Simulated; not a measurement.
The numbers below are computed, except where a source is named.
All-electron atom: Sn XLVIII in 1s1 2s1 3d1 (not the ground configuration). Level of theory: scalar-relativistic Kohn-Sham, RPBE, spin-polarised, spherical densities, point nucleus; open shells are filled with parallel spins first (spin-orbit coupling, left out, can overturn this in heavy ions) (a radial shooting solver on a logarithmic mesh with Libxc functionals).

Unscreened Slater integrals over Kohn-Sham orbitals (hartree). They are taken over the spin-up orbitals.

\begin{tabular}{lr}
integral & value \\ \hline
F0(3d,3d) & 4.2108 \\
F2(3d,3d) & 2.2131 \\
F4(3d,3d) & 1.4409 \\
F0(3d,2s) & 5.1245 \\
G2(3d,2s) & 1.6761 \\
F0(3d,1s) & 5.4491 \\
G2(3d,1s) & 0.052195 \\
F0(2s,2s) & 7.7815 \\
F0(2s,1s) & 10.925 \\
G0(2s,1s) & 1.1366 \\
F0(1s,1s) & 32.894 \\
\end{tabular}

Derived for the open shells (J is the average intra-shell exchange parameter used in DFT+U). 3d: Racah B = F2/49 - 5 F4/441 = 0.02883 hartree, C = 35 F4/441 = 0.1144 hartree, C/B = 3.97, F4/F2 = 0.651, J = (F2 + F4)/14 = 0.2610 hartree.

Cost: the run behind this needed 0.05 s (wall time) on one thread (processor not recorded).
